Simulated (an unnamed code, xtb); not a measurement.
# C4H6GeO: 3 structures ranked

3 gas-phase structures of C4H6GeO, from a drawn sample of its isomers (lower ones may exist). Each was relaxed with GFN2-xTB; where two conformers were screened, the lower at r2SCAN-D4/def2-SVP is listed:

A. `O=CC#C[CH2][GeH3]`, a singlet
B. `O=CCC#[C][GeH3]`, a singlet
C. `C#C[C@@H]([GeH3])C=O`, a singlet

Which do you expect lowest at r2SCAN-D4/def2-SVP, and how would the others follow?

Calculated order at r2SCAN-D4/def2-SVP: B (0.0), A (9.8), C (39.7) kJ/mol.

Energies above the lowest of each column, in kJ/mol; the last columns are at PBE0-D3(BJ)/def2-SVP geometries:

| structure | GFN2-xTB | HF/STO-3G | r2SCAN-D4/def2-SVP | PBE0-D3(BJ)/def2-SVP | CCSD(T)/def2-SVP + ΔMP2/def2-TZVPP |
| --- | --- | --- | --- | --- | --- |
| B | 0.0 | 0.0 | 0.0 | 0.0 | 0.0 |
| A | 7.0 | 39.6 | 9.8 | 7.2 | 20.2 |
| C | 24.5 | 85.9 | 39.7 | 26.3 | 28.8 |

Every level run on B puts it lowest or level with the lowest. Flexible structures stand in one conformer each, not always the lowest. ΔMP2 is the change of the MP2 energy from the smaller to the larger basis.

Programs: unnamed code, xtb 6.7.1.

Wall times with 12 atoms in the input: unnamed code (15 runs), 0.2 to 80 s each. They ran on 2 threads of Intel Xeon 6975P-C (Granite Rapids). The times give a sense of scale. The hosts were shared, and the unnamed code was a development build.
